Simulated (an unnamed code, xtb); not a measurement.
One start, two levels: [H5O4Si]+ (intended: SMILES O[Si](O)(O)[OH2+]), positions of Si2 and O3 exchanged.

```xyz
10

O      0.8579     1.3754     0.6243
Si     0.8400    -0.7271    -1.1710
O      0.0731     0.2653    -0.1901
O     -1.4216     0.6918    -0.5102
O     -0.3064    -1.0550     1.0132
H      1.7811     1.3979     0.8744
H      1.2066    -0.5538    -2.0338
H     -1.7432     1.5418    -0.8047
H     -1.1474    -0.9753     1.4862
H     -0.1402    -1.9611     0.7118
```
Charge +1, spin multiplicity 1.

With GFN2-xTB in xtb 6.7.1 the first stationary point (minimum) lies 526.1 kcal/mol below the start; it rearranges (relative to the intended structure: lost O1–Si2, O3–H7; formed O1–O3, Si2–H7), SMILES OO[Si@H](O)[OH2+]; point group C1.

**Question.** What does PBE0/def2-TZVP, restricted as run in the unnamed code give from the same start?

**Answer.** A different structure: the first stationary point (minimum) lies 313.4 kcal/mol below the start; it rearranges (relative to the intended structure: lost O1–Si2, Si2–O4, O3–H7; formed O1–O3, Si2–H7, O3–O4); point group C1.
Bond lengths (Å): O1–O3 1.395, O1–H6 0.974, Si2–O3 2.029, Si2–O5 1.922, Si2–H7 1.507, O3–O4 1.407, O4–H8 0.974, O5–H9 0.968, O5–H10 0.967; angles (°): O3–O1–H6 104.3, O3–Si2–O5 91.4, O3–Si2–H7 83.4, O5–Si2–H7 87.2, O1–O3–Si2 119.5, O1–O3–O4 110.4, Si2–O3–O4 119.1, O3–O4–H8 102.1, Si2–O5–H9 125.2, Si2–O5–H10 122.0, H9–O5–H10 110.9. PBE0: Another start of this set ends 256.0 kcal/mol lower at this level (the intended structure, SMILES O[Si](O)(O)[OH2+]; C1). Bonds are judged by distance (1.2 times the sum of covalent radii, 1.32 for bridging hydrogen, 1.5 where pieces are held stiffly; atoms across a flat four-ring of two O, N, S or halogen bridges, and doubly bridged s-block atoms, are not joined).
